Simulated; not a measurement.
`C[SiH2]BBr` + `BCl` → `BBBr` + `C[SiH2]Cl`  (redistribution)

Isolated molecules relaxed with PBE0-D4/def2-TZVP; ΔE leaves out vibrations. CCSD(T)/CBS adds triple-zeta CCSD(T) − MP2 to the extrapolated MP2 energy (def2 sets, frozen cores). This one scheme is used for every species. Functionals use def2-TZVPP. For Br outer-core shells are correlated without core-valence functions, which leaves a few kJ/mol of doubt a bond. Scalar relativity is left out up to krypton. Each species was taken in one conformer, which may not be the lowest.

| level | ΔE (kcal/mol) |
| --- | --- |
| PBE0 | -3.6 |
| CCSD/CBS(def2) | -4.4 |

(1) What does CCSD(T)/CBS give? (Best estimate.)

Largest T1 diagnostic among the species: 0.012.

Answers

(1) The calculation gave: -3.5 kcal/mol. The listed levels differ from it by -0.1, -0.9 kcal/mol.

In def2-TZVPP, CCSD(T) changes the Hartree–Fock value by +4.7 kcal/mol (the triples alone add +0.9 kcal/mol) and MP2 changes it by +4.0 kcal/mol. From PBE to PBE0 (25 % exact exchange), in def2-TZVPP and without D4, ΔE moves by −1.0 kcal/mol.

CCSD(T)/CBS has its own doubt, a few kJ/mol and more with outer-core shells, so smaller differences from it don't rank the levels.

Wall-clock times of runs on species here (4 to 10 atoms): PBE0-D4/def2-TZVPP single point (4 runs), 0.55 to 3.1 s each on 2 to 4 threads; PBE0-D4/def2-TZVP vibrational analysis (3 runs), 3.1 to 74 s each on 2 threads. They ran on Arm Neoverse V1 or Intel Xeon at 2.6 GHz (where recorded). Some hosts were shared with other jobs. The program was a development build.
